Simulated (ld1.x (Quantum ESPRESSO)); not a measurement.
**Building the PAW potential for Li (LDA (PZ), scalar-relativistic).**

```
Element                 : lithium
Generator               : ld1.x (Quantum ESPRESSO) 7.5
Type                    : PAW
Functional              : LDA (PZ)
Relativity              : scalar-relativistic
Frozen core             : [He]
Valence charge          : 1
Reference configuration : 2s1 2p0
Partial waves           : 2s (bound): rcut 2.35, rcutus 2.60 bohr; 2s channel at 2.3 Ry: rcut 2.35, rcutus 2.60 bohr; 2p (bound, empty): rcut 3.75, rcutus 4.45 bohr; 2p channel at 0.8 Ry: rcut 3.75, rcutus 4.45 bohr; 3d channel at 0.05 Ry: rcut 4.00, rcutus 4.65 bohr; 3d channel at 1.65 Ry: rcut 4.00, rcutus 4.65 bohr
Local potential         : all-electron potential smoothed inside 3.25 bohr (lloc = -1)
Core correction         : a·sin(br)/r model core, default radius (core density twice the valence density)
Augmentation charge     : PSQ, inside the norm-conserving radii
```

All-electron outer shells of the reference configuration (LDA (PZ), scalar-relativistic, ld1.x):

```json
{"shell": "1s", "level (eV)": "-51.10", "outermost node (bohr)": "–", "outermost maximum (bohr)": "0.36"}
{"shell": "2s", "level (eV)": "-2.88", "outermost node (bohr)": "0.84", "outermost maximum (bohr)": "3.12"}
{"shell": "2p", "level (eV)": "-1.13", "outermost node (bohr)": "–", "outermost maximum (bohr)": "3.91"}
```

(1) Does this generation succeed?

Results:

(1) No. ld1.x (Quantum ESPRESSO) 7.5 stopped with "new_paw_hamiltonian: negative rho": the spherical valence density built from the smooth waves and the augmentation charge turned negative at some radius.

Timing: the run behind this lasted 0.09 s of wall time on one thread (processor not recorded).
